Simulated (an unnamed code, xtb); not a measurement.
One start relaxed at several levels (xtb for GFN2-xTB, else the unnamed code in def2-TZVP with def2 ECPs; correlated levels with the program's default frozen cores; the unnamed code runs unrestricted): [stibine]+ (intended: bonds Sb1–H2, Sb1–H3, Sb1–H4), all coordinates scaled by 0.88.

```xyz
4

Sb     0.2065     0.4293     0.4490
H      0.8416    -0.8710     0.1275
H     -1.1141    -0.2435     0.4278
H      0.0659     0.6852    -1.0044
```
Charge +1, spin multiplicity 2.

Bonds are judged by distance (1.2 times the sum of covalent radii, 1.32 for bridging hydrogen, 1.5 where pieces are held stiffly; atoms across a flat four-ring of two O, N, S or halogen bridges, and doubly bridged s-block atoms, are not joined).

The multiplicity alone is fixed; the levels may sit in different spatial states.

| level | first stationary point | lowering from it (kcal/mol) | final structure | point group | Sb–H bonds (Å) | lowest mode (cm⁻¹) | rough cost (core-s, shared machine) |
|---|---|---|---|---|---|---|---|
| GFN2-xTB | minimum | 0.0 | same bonds | C3v | 1.687 | 603 | - |
| HF | minimum | 0.0 | same bonds | C3v | 1.660 | 733 | 30 |
| r2SCAN | minimum | 0.0 | same bonds | C3v | 1.677 | 645 | 30 |
| MP2 | minimum | 0.0 | same bonds | C3v | 1.656 | 655 | 70 |
| CCSD(T) | minimum | 0.0 | same bonds | C3v | [?] | [?] | 700 |

Question: Estimate the withheld CCSD(T) entries.

Answer: 
- CCSD(T), Sb–H bonds (Å): 1.667
- CCSD(T), lowest mode (cm⁻¹): 650

Spin–orbit coupling is left out, which matters for heavy atoms.
GFN2-xTB: This xTB method has no spin polarisation; the multiplicity only sets the occupations.
HF, r2SCAN: At the end point <S²> = 0.75.
MP2, CCSD(T): At the end point <S²> of the reference = 0.75.
CCSD(T): Frozen orbitals beyond the core potentials: 4.
